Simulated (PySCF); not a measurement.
Someone meant to run CASSCF(6,4)/cc-pVDZ (PySCF) on HFGeO, singlet, at a GFN2-xTB geometry.

Input for PySCF:
```python
from pyscf import gto, scf, mcscf
import numpy

mol = gto.Mole()
mol.atom = '''
    Ge    0.132529   -0.044643    0.415324
    F     0.179697    1.368680   -0.722283
    O    -0.621268   -1.108615   -0.761645
    H    -0.888072   -2.020633   -0.696667
'''
mol.basis = 'cc-pvdz'
mol.charge = 0
mol.spin = 0
mol.verbose = 4
mol.build()

mf = scf.RHF(mol)
mf.kernel()
mc = mcscf.CASSCF(mf, 4, 7)
mc.fix_spin_(ss=0.0)
mc.kernel()
occ = numpy.linalg.eigvalsh(mc.fcisolver.make_rdm1(mc.ci, mc.ncas, mc.nelecas))[::-1]
ss = mc.fcisolver.spin_square(mc.ci, mc.ncas, mc.nelecas)[0]
print('natural occupations', occ.round(4), ' <S^2>', round(ss, 4))
```

It wrote (shortened):

```
initial guess = minao
damping factor = 0
level_shift factor = 0
DIIS = <class 'pyscf.scf.diis.CDIIS'>
diis_start_cycle = 1
diis_space = 8
diis_damp = 0
SCF conv_tol = 1e-09
SCF conv_tol_grad = None
SCF max_cycles = 50
direct_scf = True
direct_scf_tol = 1e-13
Set gradient conv threshold to 3.16228e-05
Initial guess from minao.
init E= -2249.4541398138
  HOMO = -0.313896728125086  LUMO = -0.0185275407371437  gap/eV = 8.03740
cycle= 1 E= -2250.16416169854  delta_E= -0.71  |g|= 0.733  |ddm|= 1.65
  HOMO = -0.365161688360364  LUMO = 0.0251460255913765  gap/eV = 10.62081
cycle= 2 E= -2250.22833622516  delta_E= -0.0642  |g|= 0.53  |ddm|= 0.783
  HOMO = -0.402812609278677  LUMO = 0.0340253421183059  gap/eV = 11.88697
cycle= 3 E= -2250.2765110725  delta_E= -0.0482  |g|= 0.0348  |ddm|= 0.285
  HOMO = -0.397758635570146  LUMO = 0.0404017962024898  gap/eV = 11.92295
cycle= 4 E= -2250.27725512523  delta_E= -0.000744  |g|= 0.0102  |ddm|= 0.0642
  HOMO = -0.397769053916686  LUMO = 0.0403409252741334  gap/eV = 11.92158
cycle= 5 E= -2250.27733659824  delta_E= -8.15e-05  |g|= 0.00343  |ddm|= 0.0235
  HOMO = -0.397516434437104  LUMO = 0.0402939550644357  gap/eV = 11.91343
cycle= 6 E= -2250.27734474888  delta_E= -8.15e-06  |g|= 0.00169  |ddm|= 0.00744
  HOMO = -0.397489633891198  LUMO = 0.0402573499034329  gap/eV = 11.91170
cycle= 7 E= -2250.27734585894  delta_E= -1.11e-06  |g|= 0.00037  |ddm|= 0.00225
  HOMO = -0.397446245891021  LUMO = 0.0402825512057534  gap/eV = 11.91121
cycle= 8 E= -2250.27734594423  delta_E= -8.53e-08  |g|= 6.47e-05  |ddm|= 0.000663
  HOMO = -0.397433323490506  LUMO = 0.0402855268805533  gap/eV = 11.91094
cycle= 9 E= -2250.27734594728  delta_E= -3.05e-09  |g|= 1.53e-05  |ddm|= 0.000117
  HOMO = -0.397435045521015  LUMO = 0.0402833839774486  gap/eV = 11.91093
cycle= 10 E= -2250.27734594747  delta_E= -1.82e-10  |g|= 3.23e-06  |ddm|= 2.97e-05
  HOMO = -0.397434679607596  LUMO = 0.0402836819898162  gap/eV = 11.91092
Extra cycle  E= -2250.27734594746  delta_E= 5e-12  |g|= 1.33e-06  |ddm|= 4.2e-06
converged SCF energy = -2250.27734594746
Traceback (most recent call last):
  File "input.py", line 21, in <module>
  File "site-packages/pyscf/mcscf/mc1step.py", line 870, in kernel
  File "site-packages/pyscf/mcscf/casci.py", line 875, in check_sanity
  File "site-packages/pyscf/mcscf/casci.py", line 825, in ncore
AssertionError
```

### Question
What went wrong, and how is it mended?

### Answer
The active electrons leave an odd number for the core. The run stops with an error: `AssertionError`. Mend: 6 active electrons.
```diff
 mf.kernel()
-mc = mcscf.CASSCF(mf, 4, 7)
+mc = mcscf.CASSCF(mf, 4, 6)
 mc.fix_spin_(ss=0.0)
```
The mended run converges to -2250.29429 Eh.
